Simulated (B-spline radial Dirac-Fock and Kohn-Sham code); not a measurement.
## The free radium atom: differential elastic cross section for electrons at 20 keV

Calculated with a B-spline atomic structure program, using relativistic (Dirac) partial waves in the static field of the Dirac-Fock atom with Furness-McCarthy exchange, without polarisation or absorption potentials.

The run's input, task.json:

```json
{"items": [{
  "Z": 88,
  "q": 0,
  "cfg": [[1, 0, 2], [2, 0, 2], [2, 1, 6], [3, 0, 2], [3, 1, 6], [3, 2, 10], [4, 0, 2], [4, 1, 6], [4, 2, 10], [4, 3, 14], [5, 0, 2], [5, 1, 6], [5, 2, 10], [6, 0, 2], [6, 1, 6], [7, 0, 2]],
  "A": 226,
  "rrms": 5.7211,
  "do": "elastic",
  "energies": [[20000, 0]],
  "theta": [0, 1, 2, 3, 5, 7, 10, 15, 20, 25, 30, 40, 50, 60, 70, 80, 90, 100, 110, 120, 130, 140, 150, 160, 170, 180]
}]}
```

Launch: `python xray2_run.py task.json out`

| θ (°) | dσ/dΩ (a₀²/sr) | Sherman function |
| --- | --- | --- |
| 0 | 1170 | 0.000 |
| 1 | 458 | 0.000 |
| 2 | 143 | 0.000 |
| 3 | 58.3 | 0.000 |
| 5 | 14.8 | 0.000 |
| 7 | 5.50 | 0.001 |
| 10 | 1.90 | 0.002 |
| 15 | 0.555 | 0.001 |
| 20 | 0.237 | -0.003 |
| 25 | 0.126 | -0.011 |
| 30 | 0.0742 | -0.017 |
| 40 | 0.0310 | -0.005 |
| 50 | 0.0155 | 0.051 |
| 60 | 0.00879 | 0.123 |
| 70 | 0.00554 | 0.155 |
| 80 | 0.00389 | 0.095 |
| 90 | 0.00306 | -0.053 |
| 100 | 0.00272 | -0.221 |
| 110 | 0.00266 | -0.335 |
| 120 | 0.00277 | -0.370 |
| 130 | 0.00296 | -0.345 |
| 140 | 0.00318 | -0.289 |
| 150 | 0.00339 | -0.219 |
| 160 | 0.00355 | -0.146 |
| 170 | 0.00366 | -0.073 |
| 180 | 0.00369 | 0.000 |

The total elastic cross section is 2.95 a₀², the first transport cross section 0.0692 a₀² and the second, weighted with (3/2) sin²θ, 0.121 a₀². The mean deflection is ⟨1 − cos θ⟩ = 0.0234, and 0.63 % of the collisions scatter beyond 90°.

On this grid of angles the cross section has a minimum near 110°.

Phase shifts modulo π (rad) for κ = −1 to −5: 0.236, -1.423, 0.662, -0.073, -0.601.
